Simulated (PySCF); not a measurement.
These compounds are isomers of formula C$_{8}$H$_{11}$P.

A. `InChI=1S/C8H11P/c1-7-3-5-8(9-2)6-4-7/h3-6,9H,1-2H3`
B. SMILES Cc1cpcc(C)c1C
C. SMILES C(=C)P1C=CC(C)C=C1
D. SMILES C=Cc1c[pH]c(C)c1C

Spectrum 1. 1H NMR (400 MHz, computed): δ 6.72 (m, 1H), 6.71 (m, 1H), 5.92 (m, 1H), 5.47 (m, 1H), 5.45 (m, 1H), 2.15 (m, 3H), 2.07 (s, 3H). 13C{1H} NMR (computed): δ 159.0 (C), 149.6 (C), 144.8 (C), 140.9 (CH), 127.8 (CH), 123.5 (CH2), 15.2 (CH3), 15.2 (CH3).

Spectrum 2. 1H NMR (400 MHz, computed): δ 6.51 (m, 1H), 6.29 (m, 2H), 6.27 (m, 1H), 6.05 (m, 1H), 5.99 (m, 2H), 2.82 (m, 1H), 1.02 (d, 3H). 13C{1H} NMR (computed): δ 149.0 (CH), 143.9 (CH), 140.9 (CH2), 132.4 (CH), 36.2 (CH), 23.8 (CH3).

Spectrum 3. 1H NMR (400 MHz, computed): δ 8.56 (m, 2H), 2.46 (s, 6H), 2.25 (s, 3H). 13C{1H} NMR (computed): δ 163.0 (CH), 147.3 (C), 142.3 (C), 27.6 (CH3), 18.7 (CH3).

Spectrum 4. 1H NMR (400 MHz, computed): δ 7.62 (m, 2H), 7.26 (m, 2H), 4.28 (m, 1H), 2.37 (s, 3H), 1.16 (m, 3H). 13C{1H} NMR (computed): δ 143.5 (C), 141.3 (C), 141.0 (CH), 134.6 (CH), 23.1 (CH3), 14.1 (CH3).

Theoretical values (PySCF): shielding tensors at PBE0/pcSseg-1 (GIAO), coordinates at the PBE0-D3(BJ)/def2-SVP level. No solvent, single conformer, one averaged value for each set of equivalent atoms, no relativistic terms.

Shifts are taken against calculated references (same method and geometry level): 1H, 13C against TMS. Splittings of carbon signals by F and P are missing where no couplings were computed. Where no couplings were computed, multiplicities follow the n + 1 count of equivalent neighbours, and m marks all less simple cases (inequivalent or close neighbours, rings, F or P nearby). Shifts are as computed. Against solution values, carbons near 30 ppm lie about +2 ppm off and those near 130 ppm about +5 ppm. Of 1309 compounds with measured shifts, 239 miss one by over three times the rms of a fit or turn the order of signals round; such compounds aren't used in these exercises.

Which spectrum belongs to which compound?

Answers

1–D, 2–C, 3–B, 4–A.

- Spectrum 1 (D): 8 13C signals; δC 140.9 is an alkene CH; δC 123.5 is a terminal =CH2 carbon.
- Spectrum 2 (C): 6 13C signals; δC 149.0 is an alkene CH; δC 143.9 is an alkene CH.
- Spectrum 3 (B): 5 13C signals; δC 27.6 is a methyl carbon on an aromatic ring; δC 18.7 is a methyl carbon on an aromatic ring.
- Spectrum 4 (A): 6 13C signals; δC 134.6 is an aromatic CH; δC 23.1 is a methyl carbon on an aromatic ring.

Cost: 4 timed runs behind this (PBE0/pcSseg-1 NMR shielding; inputs of 20 atoms) needed 30 to 72 s of wall time each, on one thread of various Arm Neoverse and Intel Xeon processors (where recorded). Some hosts were shared with other jobs, which can slow a run.
